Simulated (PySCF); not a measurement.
**Calculated NMR data**

Fast rotation and ring inversion assumed for equivalent nuclei, a single conformation, no relativistic terms, isolated molecule. PBE0/pcSseg-1 with gauge-including orbitals; coordinates at the GFN2-xTB level; PySCF 2.14.

Scale: TMS for 1H and 13C (reference shieldings calculated alike). Splittings of carbon signals by F and P are missing where no couplings were computed. Where no couplings were computed, multiplicities follow the n + 1 count of equivalent neighbours, and m marks all less simple cases (inequivalent or close neighbours, rings, F or P nearby). Shifts are as computed. Against solution values, carbons near 30 ppm lie about +3 ppm off and those near 130 ppm about +5 ppm; carbons on Cl a further +6 ppm. Of 1211 compounds with measured shifts, 218 miss one by over three times the rms of a fit or turn the order of signals round; such compounds aren't used in these exercises. Carbons bonded to Cl come out too deshielded.

Compound 1 (C₅H₁₄O₂Si). 1H NMR (400 MHz, computed): δ 3.79 (s, 6H), 1.03 (t, 3H), 0.42 (q, 2H), -0.05 (s, 3H). 13C{1H} NMR (computed): δ 52.0, 10.3, 8.3, -4.4. Structure: SMILES O([Si](CC)(C)OC)C.

Compound 2 (C₅H₄ClF₃O). 1H NMR (400 MHz, computed): δ 7.61 (m, 1H), 2.58 (d, 3H). 13C{1H} NMR (computed): δ 173.0, 166.0, 133.7, 131.1, 19.8. Structure: `C/C=C(\C(=O)Cl)C(F)(F)F`.

Of two timed runs behind this (PBE0/pcSseg-1 NMR shielding; inputs of 14 to 22 atoms), the shorter needed 29 s of wall time and the longer 1.7 min, on one thread of Intel Xeon 6975P-C (where recorded). Some hosts were shared with other jobs, which can slow a run.
